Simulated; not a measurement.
Input (RI-MP2/def2-TZVPP):
A basis named .json is the Basis Set Exchange file of that set.

Input:
```yaml
crystal:
  periodic: [false, false, false]
  atoms:
    - {symbol: Zr, position_ang: [-0.11279626, -0.20715239, -0.17930792]}
    - {symbol: O, position_ang: [1.39872802, 0.73811048, -0.50865874]}
    - {symbol: O, position_ang: [-0.83474674, 0.29765149, 1.40519833]}
basis:
  gaussian:
    orbitals: def2-TZVPP
    fitting: {mean_field: def2-universal-jkfit, correlation: def2-TZVPP-RIFIT.json}
total_charge: -1
magnetization: {spin_polarized: true, initial_magnetization: 1}
correlation: {method: mp2, electrons: outside_noble_gas}
```

End of the output:

```
integrals: 0.05 GiB planned
409 factors; integrals over basis functions are off by at most 9.2e-1 eV
328 factors; integrals over basis functions are off by at most 9.9e-1 eV
mean field: 0.23 GiB planned
mean field evaluation 1: about -5338.2966 eV, gradient 3.3e1 eV
mean field evaluation 2: about -5335.7490 eV, gradient 4.7e1 eV
mean field evaluation 4: about -5343.9250 eV, gradient 1.1e0 eV
mean field evaluation 8: about -5344.0048 eV, gradient 1.7e-2 eV
mean field evaluation 16: about -5342.2544 eV, gradient 5.1e-3 eV
mean field evaluation 32: about -5342.3556 eV, gradient 2.8e-1 eV
mean field evaluation 64: about -5343.9961 eV, gradient 5.8e-1 eV
mean field -5344.00484426 eV, -196.3885557300 hartree, gradient 2.4e-6 eV, S^2 0.756389; 9 other end points of the search recorded, 0 dependent functions left out
6 core orbitals not correlated
reference -5344.00484426 eV, -196.3885557300 hartree; 9, 8 occupied and 103, 104 virtual orbitals, 328 factors
second order -17.16601773 eV of doubles, -0.00000000 eV of singles
Total energy: -5361.17086199 eV, -197.0193952458 hartree
```

The spin state was set by rule; other spins were not relaxed.
